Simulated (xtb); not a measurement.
The aim was a calculation of F₂ (SMILES FF), singlet, at a GFN2-xTB geometry, atoms displaced at random by about 0.06 Å a coordinate with GFN2-xTB run with xtb.

xtb was given this input:
```
$ xtb mol.xyz --gfn 2 --chrg 0 --uhf 0 --opt --cycles 2 --json

# file mol.xyz
2

F     -0.03779575    -0.06284078    -0.59921643
F      0.09574371    -0.10405183     0.74780603
```

It wrote (shortened):

```
         8                         -0.3807844             -10.3617 (LUMO)
      -------------------------------------------------------------
                  HL-Gap            0.1722595 Eh            4.6874 eV
             Fermi-level           -0.4669142 Eh          -12.7054 eV

     #   Z          covCN         q      C6AA      α(0)
     1   9 F        0.954     0.000     9.356     3.614
     2   9 F        0.954    -0.000     9.356     3.614

 Mol. C6AA /au·bohr⁶  :         37.422030
 Mol. C8AA /au·bohr⁸  :        640.337711
 Mol. α(0) /au        :          7.228081

Wiberg/Mayer (AO) data.
largest (>0.10) Wiberg bond orders for each atom

 ---------------------------------------------------------------------------
     #   Z sym  total        # sym  WBO       # sym  WBO       # sym  WBO
 ---------------------------------------------------------------------------
     1   9 F    1.000 --     2 F    1.000
     2   9 F    1.000 --     1 F    1.000
 ---------------------------------------------------------------------------

Topologies differ in total number of bonds
Writing topology from bond orders to xtbtopo.mol

molecular dipole:
                 x           y           z       tot (Debye)
 q only:       -0.000       0.000      -0.000
   full:        0.000      -0.000       0.000       0.000
molecular quadrupole (traceless):
                xx          xy          yy          xz          yz          zz
 q only:        0.000       0.000       0.000      -0.000       0.000      -0.000
  q+dip:        0.609       0.006       0.625      -0.184       0.057      -1.234
   full:        0.228       0.002       0.234      -0.069       0.021      -0.461

optimized geometry written to: xtbopt.xyz

           -------------------------------------------------
          | TOTAL ENERGY               -9.319347620489 Eh   |
          | GRADIENT NORM               0.002396748578 Eh/α |
          | HOMO-LUMO GAP               4.687420485788 eV   |
           -------------------------------------------------

normal termination of xtb
```

Task: Diagnose this run.

Result: --cycles 2 stops the optimiser early. The run doesn't converge: `*** FAILED TO CONVERGE GEOMETRY OPTIMIZATION IN 2 ITERATIONS ***`. Mend: leave the default.
```diff
-$ xtb mol.xyz --gfn 2 --chrg 0 --uhf 0 --opt --cycles 2 --json
+$ xtb mol.xyz --gfn 2 --chrg 0 --uhf 0 --opt --json
```
The mended run converges to -9.31936 Eh.
